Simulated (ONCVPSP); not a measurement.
# Building the ONCV potential for arsenic (As) (LDA (Perdew-Wang 92), scalar-relativistic).

The input file (ONCVPSP 4.0.1):

```
# ATOM AND REFERENCE CONFIGURATION
# atsym  z   nc   nv     iexc    psfile
  As 33.00    5    3  -001012      upf
#
#   n    l    f
    1    0    2.00
    2    0    2.00
    2    1    6.00
    3    0    2.00
    3    1    6.00
    3    2   10.00
    4    0    1.50
    4    1    3.50
#
# PSEUDOPOTENTIAL AND OPTIMIZATION
# lmax
    2
#
#   l,   rc,      ep,       ncon, nbas, qcut
    0    1.20    0.00    4    7    4.20
    1    1.50    0.00    4    8    6.50
    2    0.85    0.00    4    9   18.80
#
# LOCAL POTENTIAL
# lloc, lpopt,  rc(5),   dvloc0
    4    5    0.60    0.00
#
# VANDERBILT-KLEINMAN-BYLANDER PROJECTORs
# l, nproj, debl
    0    2    1.10
    1    2    2.10
    2    1    3.30
#
# MODEL CORE CHARGE
# icmod, fcfact, rcfact
    1    0.15    0.00
#
# LOG DERIVATIVE ANALYSIS
# epsh1, epsh2, depsh
   -3.00    5.00    0.02
#
# OUTPUT GRID
# rlmax, drl
    6.00    0.01
#
# TEST CONFIGURATIONS
# ncnf
    4
# nvcnf
#   n    l    f
    3
    3    2   10.00
    4    0    2.00
    4    1    3.00
#
    3
    3    2   10.00
    4    0    2.00
    4    1    2.00
#
    3
    3    2   10.00
    4    0    2.00
    4    1    1.00
#
    3
    3    2   10.00
    4    0    2.00
    4    1    0.00
#
```

Command:

```bash
oncvpsp.x < As.dat > As.out
```

Resulting log (shortened: citation, most of the input echo, consistency checks and plot data are left out):

```
ONCVPSP  (Optimized Norm-Conservinng Vanderbilt PSeudopotential)
scalar-relativistic version 4.0.1

#   n    l    f        energy (Ha)
    1    0    2.00    -4.2995390E+02
    2    0    2.00    -5.4579161E+01
    2    1    6.00    -4.7914066E+01
    3    0    2.00    -6.9953198E+00
    3    1    6.00    -4.9341207E+00
    3    2   10.00    -1.5333868E+00
    4    0    1.50    -5.5682360E-01
    4    1    3.50    -2.0817997E-01

Reference configufation results
  iterations    22
  all-electron total energy (Ha)   -2.25758033D+03

Begin loop to  construct optimized pseudo wave functions
and semi-local pseudopoentials for all angular momenta

   Wellstate for l =  0  n =  5
     eigenvalue =   0.5432
     asymptotic potential =   1.0432
     half-point radius =  3.8866

Calculating optimized projector #   1

 for l=   0

    Fraction of norm inside rc  0.128655
    Optimizing pswf for qcut=   4.21 a_B^-1,  ecut=   8.88 Ha

optimize: ERROR ps0norm > uunorm, code will stop
```

The run stopped because the continuity conditions at rc already need more norm inside rc than the all-electron wave has, so norm conservation cannot be met.

The run took about 0.21 s on one core of a shared server CPU.
